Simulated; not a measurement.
Reactions of `C[Si](N)(Cl)Br`.

Isolated molecules relaxed with PBE0-D4/def2-TZVP; ΔE leaves out vibrations. CBS: MP2 limit from def2 TZ/QZ plus the TZ coupled-cluster correction, frozen cores. This one scheme is used for every species, atoms too. Functionals use def2-TZVPP. Open shells (•) are unrestricted, without spin–orbit coupling. Spin–orbit coupling would lower the free atoms: clearly for Br. For Br, Ge outer-core shells are correlated without core-valence functions, so the limit isn't a true one: a few kJ/mol of doubt a bond, and 10 to 20 or more in all where bonds break to atoms. Scalar relativity is left out up to krypton. Each species was taken in one conformer, which may not be the lowest.

```tsv
reaction	MP2/CBS(def2) (kcal/mol)	r2SCAN-D4 (kcal/mol)	ωB97M-V (kcal/mol)	PBE-D4 (kcal/mol)	CCSD(T)/CBS(def2) (kcal/mol)
`C[Si](N)(Cl)Br` + H₂O → `C[Si](N)(O)Br` + HCl	0.0	-2.3	-2.0	-0.6	-1.4
`C[Si](N)(Cl)Br` + H₂S → `C[Si](N)(S)Cl` + HBr	8.9	7.8	8.3	7.0	8.4
`C[Si](N)(Cl)Br` + `[SiH2]1[SiH2][GeH2]1` → `N[SiH](Cl)Br` + `[CH3][GeH]1[SiH2][SiH2]1`	6.4	7.5	7.7	6.9	6.6
`C[Si](N)(Cl)Br` + CH₃OH → `CO[Si](C)(N)Cl` + HBr	-1.9	-3.6	-4.0	-1.6	-3.3
`C[Si](N)(Cl)Br` → `Cl[Si]Br` + CH₃NH₂	79.7	76.1	72.0	68.1	74.0
`C[Si](N)(Cl)Br` + H₂O → `C[Si](O)(Cl)Br` + NH₃	-10.2	-11.9	-11.2	-10.7	-10.5
`C[Si](N)(Cl)Br` → `CCl` + `N[Si]Br`	78.3	75.3	71.1	68.6	72.8
`C[Si](N)(Cl)Br` → Br• + `C[Si](N)Cl`•	110.2	99.6	102.5	99.4	104.8
`C[Si](N)(Cl)Br` + `N=CBO` → `C[SiH](Cl)Br` + `N=C(N)BO`	19.5	15.8	18.6	14.5	19.5
`C[Si](N)(Cl)Br` + H₂O → `C[Si](N)(O)Cl` + HBr	-0.2	-3.5	-3.3	-1.4	-2.0
```

Largest T1 diagnostic: 0.014, for `N=C(N)BO`.

Wall times of runs on species here (2 to 14 atoms): PBE-D4/def2-TZVPP single point (23 runs), 0.2 to 5 s each on 2 to 4 threads, plus one NVIDIA H100 GPU for one of the runs; PBE0-D4/def2-TZVP vibrational analysis (18 runs), 0.8 s to 5.1 min each on 2 to 4 threads. They ran on various AMD EPYC, Arm Neoverse and Intel Xeon processors (where recorded). Some hosts and some GPUs were shared, so the times are rough. The program was a development build.
